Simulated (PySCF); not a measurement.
Computed vibrations of [Hg(CN)3]−

[Hg(CN)3]− (singlet). PySCF 2.14.0, RKS PBE0, Hg def2-SVP with ECP60, C def2-SVP, N def2-SVP; non-relativistic Hamiltonian with scalar-relativistic core potentials where named; density fitting; no spin-orbit coupling. Central differences of gradients.

```xyz
7

Hg    0.0000    0.0000    0.0000
C     2.1488    0.0000    0.0000
N     3.3130    0.0000    0.0000
C    -1.0744    1.8609    0.0000
N    -1.6565    2.8692    0.0000
C    -1.0744   -1.8609    0.0000
N    -1.6565   -2.8692    0.0000
```

Run from Python with OMP_NUM_THREADS=2. Where DIIS fails, smearing, a level shift and second-order steps follow.
It took 32 s on 2 threads of Intel(R) Xeon(R) Platinum 8488C (Sapphire Rapids) (shared host).

Q: What are the harmonic wavenumbers and infrared intensities?

A: Modes are labelled in D3h; negative numbers are unstable modes, those under 60 cm⁻¹ near the noise; a finer grid moves soft modes by up to 10 cm⁻¹.
```csv
cm⁻¹,km/mol,symmetry
44,18.3,e'
44,18.3,e'
68,24.6,a2''
220,0.0,e''
220,0.0,e''
238,0.0,a2'
251,34.9,e'
251,34.9,e'
306,2.7,a2''
343,0.0,a1'
362,29.2,e'
362,29.2,e'
2304,0.5,e'
2304,0.5,e'
2306,0.0,a1'
```

Q: Is this a minimum?

A: Yes, within the noise of the softest modes. Ideal gas at 298.15 K and 1 bar: S = 406.0 J/(mol K), Cp = 122.0 J/(mol K), H − H(0 K) = 27.0 kJ/mol (rigid rotor, harmonic modes, spin degeneracy alone; the modes under 60 cm⁻¹ make these uncertain).
